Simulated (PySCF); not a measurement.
Cl$_{4}$Te, charge +1, doublet (typed; the unrestricted solution is spin-contaminated), at a GFN2-xTB geometry (a state made from the parent by changing its charge; the spin is typed, not shown lowest) (all electrons, no relativity). Base run: HF/STO-3G run with PySCF.

Input for PySCF:
```python
from pyscf import gto, scf

mol = gto.M(
    atom='''
Te   -0.00572274    0.01236630    0.26693104
Cl    1.11337271   -1.43495632   -1.08899499
Cl    1.85279584    1.50725672    0.73992591
Cl   -1.06293622    1.32596783   -1.26356022
Cl   -1.88572747   -1.43609457    0.79613434
''',
    basis='sto-3g',
    charge=1,
    spin=1,
    verbose=4,
)

mf = scf.UHF(mol)
mf.kernel()
```

The base run was repeated with changes; each row names its change, and settings that it needs were set with it.

```
change                                                           ΔE vs base (eV)  <S^2>  SCF cycles
---------------------------------------------------------------  ---------------  -----  ----------
base                                                                        0.00  0.852          13
charge = 3; multiplicity = 2                                                   …      …          29
charge = 2; multiplicity = 1                                                   …  0.000          11
charge = 2; multiplicity = 3; reference = restricted open-shell            17.09  2.000          12
reference = restricted open-shell                                           0.37  0.750           9
charge = 1; multiplicity = 6                                                8.87  8.792          14
charge = 1; multiplicity = 4; reference = restricted open-shell             6.65  3.750          14
charge = 2; multiplicity = 3                                               16.68  2.125          14
charge = 0; multiplicity = 1                                               -6.00  0.000           9
charge = 3; multiplicity = 2; reference = restricted open-shell                …  0.750          17
charge = 1; multiplicity = 4                                                6.49  3.791          14
```

Q: Some entries are withheld; supply them.

A: 
- charge = 3; multiplicity = 2, ΔE vs base (eV): 38.19
- charge = 3; multiplicity = 2, <S^2>: 0.811
- charge = 2; multiplicity = 1, ΔE vs base (eV): 14.41
- charge = 3; multiplicity = 2; reference = restricted open-shell, ΔE vs base (eV): 38.24

Open shells are given as the SCF converged; they aren't shown to be the lowest states, and a large step between rows can be another state.

All states are at the same geometry, so the differences are vertical. Another spin state of an ion may lie lower. Anions depend strongly on diffuse functions, and one that lies above the neutral species isn't bound at this level. A row whose <S^2> is well above S(S+1) is a mixture of spin states.
